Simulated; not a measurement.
Polarisability of the mendelevium ion Md+, [Rn] 5f13 7s1, at imaginary frequency. Calculated with a radial shooting solver on a logarithmic mesh with Libxc functionals: scalar-relativistic Kohn-Sham, LB94 model potential, spin-polarised, spherical densities, finite nucleus; open shells are filled with parallel spins first (spin-orbit coupling, left out, can overturn this in heavy ions); Fermi nuclear charge, rms radius 5.89 fm (estimated from 0.836 A^(1/3) + 0.57 fm). Response by self-consistent Sternheimer equations with the Hartree and adiabatic LDA kernel, the relativistic mass of each level held fixed and spin-orbit coupling left out.

w (hartree)  alpha1(iw) (bohr^3)
0.00266                    34.43
0.0143                     34.31
0.0360                     33.63
0.0697                     31.65
0.118                      27.72
0.186                      22.21
0.280                      16.56
0.413                      11.97
0.605                      8.633
0.892                      6.194
1.35                       4.252
2.12                       2.641
3.59                       1.387
6.94                      0.5434
17.5                      0.1219

Static values: alpha1 = 34.44 bohr^3 (5.103 angstrom^3; uncoupled 56.75). C6 = 276.5, triple-dipole C9 = 6145 atomic units. One-pole (London) frequency 4 C6 / (3 alpha1^2) = 0.311 hartree, against 0.530 for minus the highest occupied eigenvalue.

Timing: the calculation behind this took 4.4 s of wall time on one thread (processor not recorded).
